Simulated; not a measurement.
# Energy profile

The step: CH₇NSSi ([CH3][SiH]([NH2])[SH]) → CH₅NSi ([CH3][SiH][NH]) + H₂S; bonds formed: S2–H4; bonds broken: Si1–S2, N3–H4 (atoms numbered as in the saddle structure below).

| atom | x (Å) | y (Å) | z (Å) |
| --- | --- | --- | --- |
| Si1 | 0.6762 | 0.2784 | 0.2793 |
| S2 | 0.2562 | -0.8897 | -1.9783 |
| N3 | 0.3895 | 1.7031 | -0.4376 |
| H4 | 0.1123 | 0.5240 | -1.7834 |
| H5 | 2.0091 | -0.2890 | 0.6437 |
| C6 | -0.6759 | -0.5245 | 1.2591 |
| H7 | -1.0419 | -1.1314 | -1.7314 |
| H8 | 1.1290 | 2.3472 | -0.6792 |
| H9 | -0.5822 | -1.6121 | 1.2730 |
| H10 | -0.6194 | -0.1647 | 2.2915 |
| H11 | -1.6530 | -0.2413 | 0.8633 |

Electronic energies by CCSD(T) at an estimated basis limit (MP2 extrapolated from triple and quadruple zeta, plus CCSD(T) − MP2 in triple zeta), on PBE0-D4/def2-TZVP structures; CH$_{7}$NSSi, singlet; no counterpoise correction. Computed with an electronic-structure code (basis: def2-TZVPP and def2-QZVPP); correlated methods freeze the cores. Extrapolation: Hartree–Fock as exp(−7.88 √X), correlation as X^−2.97.

Problem. Give the profile in kcal/mol, counted from the start structure. (To be estimated.)

Solution. The calculation gives:
```
                                                                                                                         point  kcal/mol
                                                                                                               start structure      0.00
                                                                                                                        saddle     68.14
                                                                                                                 end structure     62.84
separated: CH$_{5}$NSi (linked as [CH3][SiH][NH]; Si1, N3, H5, C6, H8, H9, H10, H11; singlet) + H$_{2}$S (S2, H4, H7; singlet)     67.39
```

The T1 diagnostic stays at or below 0.016.

For scale, one of the runs: CCSD(T)/def2-TZVPP, 244 basis functions, launched by `dft run in.yaml --threads 4 --pin off --events-out ev --progress --plain --max-ram 9574MiB`. Time: 70 s of wall clock on 4 CPU threads of an Arm Neoverse V2; the host was shared. Peak host memory: 4.6 GiB.
